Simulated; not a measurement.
Total energies of Cd(OH)2 (CdO2H2) from the program at r2SCAN-D4/def2-TZVP, gas phase (1 Eh = 27.2114 eV = 2625.5 kJ/mol). The reference geometry is relaxed at PBE0-D4/def2-TZVP.

```tsv
atom	x (Å)	y (Å)	z (Å)
Cd1	-0.0793	-0.1230	0.0954
O2	-0.1674	-1.3644	-1.4155
H3	0.6564	-1.4025	-1.9067
O4	-0.0716	0.9928	1.7037
H5	-0.3381	1.8971	1.5232
```

| state | geometry | energy (Eh) |
| --- | --- | --- |
| charge 0 singlet | reference | -319.47340 |
| charge 1 doublet | reference | -319.10472 |
| free Cd atom (singlet) | – | -167.83561 |
| free O atom (triplet) | – | -75.05861 |
| free H atom (doublet) | – | -0.49993 |

In the def2 sets Cd takes a core potential; there is no spin–orbit coupling.

(1) Work out the vertical ionisation energy to the doublet.

(2) What is the binding energy per atom against free atoms?

(1) E(charge 1 doublet) − E(charge 0 singlet) = -319.10472 − (-319.47340) = 0.36868 Eh = 10.03 eV. For comparison, −ε of the highest occupied level is 6.81 eV at this level, 3.22 eV less.

(2) Atoms: 1 × (-167.83561) + 2 × (-75.05861) + 2 × (-0.49993) = -318.95269 Eh. Binding: -318.95269 − (-319.47340) = 0.52071 Eh = 14.17 eV, or 2.83 eV for each of 5 atoms (no zero-point energy, no counterpoise term).

At r2SCAN-D4/def2-TZVP the gap within one spin of the charge 1 doublet nearly closes, so an electron or hole may be smeared out by delocalisation error.

Of two timed runs behind this (r2SCAN-D4/def2-TZVP single point; inputs of 5 atoms), the shorter took 1.4 s of wall time and the longer 3.3 s, on 4 threads of Arm Neoverse V1. Launch command: `dft run in.yaml --threads 4 --pin off --events-out ev --progress --plain --max-ram 3916MiB`. The hosts were shared, and the program was a development build.
